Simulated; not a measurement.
The mean radii <r> (bohr) of the occupied orbitals of an atom or ion are listed with their occupations. All-electron calculation, scalar-relativistic Kohn-Sham, SCAN, spin-polarised, spherical densities, finite nucleus; meta-GGA in the generalised Kohn-Sham scheme; Fermi nuclear charge, rms radius of each element as measured or else 0.836 A^(1/3) + 0.57 fm. Program: a radial shooting solver on a logarithmic mesh with Libxc functionals.

orbital  occ.      <r>
1s          2  0.01554
2s          2  0.06534
2p          6  0.05965
3s          2   0.1684
3p          6   0.1708
3d         10   0.1550
4s          2   0.3681
4p          6   0.3918
4d         10   0.4077
4f         14   0.4106
5s          2   0.7373

Name the element and its charge. Open shells, if any, are filled with parallel spins first.

Answer. Z = 84, polonium, charge +22: Po22+ in [Kr] 4d10 4f14 5s2. The 1s radius gives Z: for a bare nucleus <r> = (2 gamma + 1)/(2Z) with gamma = sqrt(1 - (Z/c)^2), 0.01536 bohr for Z = 84, and screening makes it slightly larger (0.01554 here). The occupations add up to 62, and the charge is Z minus that.

The run behind this needed 0.21 s on one thread (processor not recorded).
